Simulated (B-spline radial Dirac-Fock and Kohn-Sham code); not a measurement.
## Compton profile of Db⁶⁰⁺

System: the Db⁶⁰⁺ ion in the configuration [Kr] 4d9 (predicted ground configuration).

Level of theory: the impulse approximation on configuration-average Dirac-Fock orbitals; an atomic code on a B-spline grid. pz is in atomic units of momentum; subshell profiles are per electron, for a selection of subshells; open shells are spread over both j values by their weights.

```csv
pz,J total,J 2s1/2,J 3d5/2,J 4d3/2,J 4d5/2
4,1.362,0.0209,0.0210,0.0415,0.0426
5.7,1.222,0.0202,0.0210,0.0395,0.0403
8.2,0.9653,0.0189,0.0208,0.0314,0.0313
12,0.6300,0.0163,0.0195,0.0140,0.0130
17,0.3992,0.0124,0.0156,0.00340,0.00325
25,0.2195,0.00677,0.00792,0.00240,0.00250
36,0.1014,0.00234,0.00225,0.00113,0.00103
52,0.03957,0.000617,0.000331,0.000208,0.000163
75,0.01468,0.000489,2.89e-05,2.16e-05,1.40e-05
110,0.005313,0.000349,1.54e-06,1.47e-06,< 1e-6
```

Question: What is the peak value J(0), and which subshell contributes most to it?

Answer: J(0) = 1.493. The 4d5/2 subshell gives the largest part, 16 %.

Mean momentum ⟨p⟩ by subshell (a.u.): 1s1/2 148, 2s1/2 52.3, 2p1/2 67.0, 2p3/2 48.4, 3s1/2 25.4, 3p1/2 30.1, 3p3/2 24.6, 3d3/2 29.4, 3d5/2 28.0, 4s1/2 14.9, 4p1/2 16.7, 4p3/2 14.7, 4d3/2 16.7, 4d5/2 16.1.

Values without a named source are computed, but for edge energies of neutral atoms, which are taken from tables.
